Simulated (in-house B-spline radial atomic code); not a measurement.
Binding energies in No6+

NIST's tabulated ground configuration is [Rn] 5f10; each binding energy is the energy of the ion with one electron taken from that subshell, relaxed, less that of the parent. All numbers are computed (Dirac-Hartree-Fock, average of configuration; Fermi nucleus of rms radius 5.89892 fm) with a B-spline radial code for spherical atoms, not measured. Energies include first-order Breit, QED and recoil terms.

| subshell | X-ray name | binding energy (eV) | -ε (eV) | relaxation (eV) |
| --- | --- | --- | --- | --- |
| 1s | K | 149301 | 150481.2 | 114.4 |
| 2s | L1 | 29333.8 | 29559.0 | 67.8 |
| 2p1/2 | L2 | 28358.8 | 28593.7 | 74.5 |
| 2p3/2 | L3 | 21953.4 | 22102.1 | 65.9 |
| 3s | M1 | 7788.6 | 7861.5 | 38.5 |
| 3p1/2 | M2 | 7343.1 | 7417.8 | 40.5 |
| 3p3/2 | M3 | 5816.4 | 5869.1 | 35.7 |
| 3d3/2 | M4 | 5134.8 | 5187.1 | 39.9 |
| 3d5/2 | M5 | 4849.3 | 4896.3 | 38.4 |
| 4s | N1 | 2207.2 | 2234.4 | 18.3 |
| 4p1/2 | N2 | 1999.1 | 2026.2 | 18.6 |
| 4p3/2 | N3 | 1577.4 | 1597.2 | 16.1 |
| 4d3/2 | N4 | 1252.5 | 1271.3 | 16.6 |
| 4d5/2 | N5 | 1178.5 | 1195.6 | 16.0 |
| 5s | O1 | 596.2 | 605.7 | 7.2 |
| 5p1/2 | O2 | 507.5 | 516.4 | 6.9 |
| 5p3/2 | O3 | 397.5 | 403.8 | 5.5 |
| 5d3/2 | O4 | 265.3 | 270.4 | 4.8 |
| 5d5/2 | O5 | 248.6 | 253.2 | 4.5 |
| 6s | P1 | 157.6 | 159.3 | 1.2 |
| 6p1/2 | P2 | 125.8 | 127.3 | 1.1 |
| 6p3/2 | P3 | 103.3 | 104.1 | 0.6 |
| 5f | - | 99.51 | 102.12 | 2.81 |

Relaxation = -ε minus the binding energy without Breit, QED and recoil terms.

Emission lines follow as differences of binding energies, with λ = 12398.42 eV·Å / E:

```tsv
line	holes	energy (eV)	wavelength (Å)
K-L3	1s → 2p3/2	127347.7	0.097359
K-L2	1s → 2p1/2	120942.3	0.10252
K-M3	1s → 3p3/2	143484.7	0.086409
L3-M5	2p3/2 → 3d5/2	17104.1	0.72488
L2-M4	2p1/2 → 3d3/2	23224.0	0.53386
L1-M3	2s → 3p3/2	23517.4	0.5272
L3-M1	2p3/2 → 3s	14164.8	0.8753
L2-N4	2p1/2 → 4d3/2	27106.3	0.4574
```

Q: What screening constant σ does Moseley's law, E = (3/4)·13.6057 eV·(Z - σ)², need for K-L3?

A: σ = -9.71.

Moseley's non-relativistic formula needs a falling, then negative, screening constant for heavy elements, because relativity binds the 1s electron more strongly than the formula allows.

Q: What does it cost to remove both a 4p3/2 and a 6s electron?

A: 1755.7 eV, which is 20.67 eV more than the two single binding energies together.

Q: What does it cost to remove both a 3p3/2 and a 3d5/2 electron?

A: 10767 eV, which is 101.3 eV more than the two single binding energies together.

Q: What does it cost to remove both a 3d3/2 and a 5s electron?

A: 5765.7 eV, which is 34.7 eV more than the two single binding energies together.

Cost: 39 timed runs behind this needed 1.6 to 1.7 s of wall time each (median 1.6 s), on one thread (processor not recorded).
